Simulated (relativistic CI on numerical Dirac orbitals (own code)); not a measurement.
**Electric-dipole transitions in Cm³⁸⁺**

These numbers are calculated, not measured: Dirac-Coulomb-Breit CI, KLI orbitals optimised for each configuration, a model potential for QED, unscaled Slater integrals (own radial code, finite nucleus).

Configuration list (outside the closed core [Ar] 3d10): 4s2 4p6 4d10 4f12, 4s2 4p6 4d9 4f13, 4s2 4p6 4d10 4f11 5s, 4s2 4p6 4d8 4f14, 4s2 4p6 4d10 4f10 5s2, 4s2 4p6 4d10 4f11 5p, 4s2 4p5 4d10 4f13, 4s2 4p6 4d10 4f10 5s 5p, 4s2 4p6 4d9 4f12 5s, 4s 4p6 4d10 4f13, 4s2 4p4 4d10 4f14, 4s2 4p6 4d10 4f11 5f, 4s2 4p6 4d8 4f13 5s, 4s2 4p6 4d10 4f11 6p, 4p6 4d10 4f14, 4s 4p6 4d9 4f14. Levels of other configurations are missing.

```csv
λ vac (Å),Lower,Upper,A (s⁻¹),log gf,S velocity/length
30.421,4s2 4p6 4d10 4f12 3H_6 [1],4s2 4p6 4d9 4f13 3H°_5 [186],6.80e+11,0.02,0.85
31.192,4s2 4p6 4d10 4f12 1D_2 [3],4s2 4p6 4d9 4f13 3P°_1 [184],1.58e+12,-0.16,0.93
31.285,4s2 4p6 4d10 4f12 3H_6 [1],4s2 4p6 4d9 4f13 3G°_5 [181],4.13e+12,0.82,0.87
31.340,4s2 4p6 4d10 4f12 3F_4 [2],4s2 4p6 4d9 4f13 3D°_3 [182],2.80e+12,0.46,0.90
31.546,4s2 4p6 4d10 4f12 3H_5 [4],4s2 4p6 4d9 4f13 3H°_5 [186],7.75e+11,0.10,0.94
31.695,4s2 4p6 4d10 4f12 3F_3 [6],4s2 4p6 4d9 4f13 3D°_2 [187],1.98e+12,0.17,0.91
31.699,4s2 4p6 4d10 4f12 3P_2 [8],4s2 4p6 4d9 4f13 3D°_1 [189],2.08e+12,-0.03,0.94
31.858,4s2 4p6 4d10 4f12 3F_4 [5],4s2 4p6 4d9 4f13 3F°_3 [185],1.70e+12,0.26,0.88
31.904,4s2 4p6 4d10 4f12 3F_3 [6],4s2 4p6 4d9 4f13 3F°_3 [185],1.06e+12,0.06,0.97
31.964,4s2 4p6 4d10 4f12 3H_5 [4],4s2 4p6 4d9 4f13 3G°_4 [183],1.72e+12,0.37,0.87
32.128,4s2 4p6 4d10 4f12 3F_4 [5],4s2 4p6 4d9 4f13 3G°_4 [183],8.46e+11,0.07,0.98
32.353,4s2 4p6 4d10 4f12 1I_6 [9],4s2 4p6 4d9 4f13 3H°_5 [186],1.06e+12,0.26,0.83
32.441,4s2 4p6 4d10 4f12 1D_2 [3],4s2 4p6 4d9 4f13 1D°_2 [180],2.50e+12,0.30,0.98
32.621,4s2 4p6 4d10 4f12 3F_4 [2],4s2 4p6 4d9 4f13 3F°_4 [175],1.83e+12,0.42,0.96
32.673,4s2 4p6 4d10 4f12 3H_6 [1],4s2 4p6 4d9 4f13 3H°_6 [174],8.00e+11,0.22,0.95
66.520,4s2 4p6 4d10 4f11 5s 5I°_8 [14],4s2 4p6 4d10 4f11 5p 3I_7 [193],1.47e+11,0.17,0.91
66.572,4s2 4p6 4d10 4f11 5s 5I°_8 [14],4s2 4p6 4d10 4f11 5p 5I_8 [192],4.15e+11,0.67,0.95
66.756,4s2 4p6 4d10 4f11 5s 3H°_6 [18],4s2 4p6 4d10 4f11 5p 3I_7 [199],6.26e+11,0.80,1.00
66.964,4s2 4p6 4d10 4f11 5s 3F°_4 [17],4s2 4p6 4d10 4f11 5p 1F_3 [197],5.90e+11,0.44,0.94
67.082,4s2 4p6 4d10 4f11 5s 3G°_5 [16],4s2 4p6 4d10 4f11 5p 3H_6 [195],5.14e+11,0.65,1.00
67.173,4s2 4p6 4d10 4f11 5s 5I°_8 [14],4s2 4p6 4d10 4f11 5p 5K_9 [190],6.79e+11,0.94,1.02
67.229,4s2 4p6 4d10 4f11 5s 3F°_4 [17],4s2 4p6 4d10 4f11 5p 3F_4 [196],3.96e+11,0.38,0.96
67.247,4s2 4p6 4d10 4f11 5s 3G°_5 [16],4s2 4p6 4d10 4f11 5p 3G_5 [194],3.30e+11,0.39,0.96
67.294,4s2 4p6 4d10 4f11 5s 1H°_5 [19],4s2 4p6 4d10 4f11 5p 3G_5 [198],3.92e+11,0.47,0.96
67.359,4s2 4p6 4d10 4f11 5s 3I°_7 [15],4s2 4p6 4d10 4f11 5p 3I_7 [193],4.24e+11,0.64,0.96
67.413,4s2 4p6 4d10 4f11 5s 3I°_7 [15],4s2 4p6 4d10 4f11 5p 5I_8 [192],2.49e+11,0.46,1.02
67.418,4s2 4p6 4d10 4f11 5s 3I°_7 [15],4s2 4p6 4d10 4f11 5p 3H_6 [191],5.83e+11,0.71,0.93
67.709,4s2 4p6 4d10 4f11 5s 3F°_4 [17],4s2 4p6 4d10 4f11 5p 3G_5 [194],2.51e+11,0.28,1.00
158.43,4s2 4p6 4d10 4f11 5s 5I°_8 [14],4s2 4p6 4d10 4f11 5p 5H_7 [96],3.40e+10,0.28,0.73
160.23,4s2 4p6 4d10 4f11 5s 3I°_7 [15],4s2 4p6 4d10 4f11 5p 3K_8 [97],3.07e+10,0.30,1.03
```

Terms are leading LS components. Brackets give the number of a level in order of energy, since labels repeat. The list gives strong lines, with weight on those to low levels, among the lowest 200 of 2843 levels, so that lines to higher ones, which can be the strongest, are missing. Levels whose partners in the same complex of configurations lie outside the list can be far off, and so can their lines. Rates are taken at the computed energies, electric ones in the length gauge. A velocity-to-length ratio far from 1 marks an uncertain rate.

At this charge energies of transitions that change n are usually good to better than 1 %, and those within a shell (Δn = 0) to a few per cent. Terms inside the open d or f shell come out 10 to 20 % too wide with unscaled integrals.

Question: From the table, what is the radiative lifetime of 4s2 4p6 4d9 4f13 3H°_5?

Answer: The listed rates from this level add up to about 2.51e+12 s⁻¹, 98 % of its decay; with all channels τ = 3.89e-13 s.

LS names give the leading component of a level, which can be under half, so a name can repeat, a term be missing and a line seem to break the LS rules.

Time and hardware: the run behind this took 2.8 s on one thread (processor not recorded).
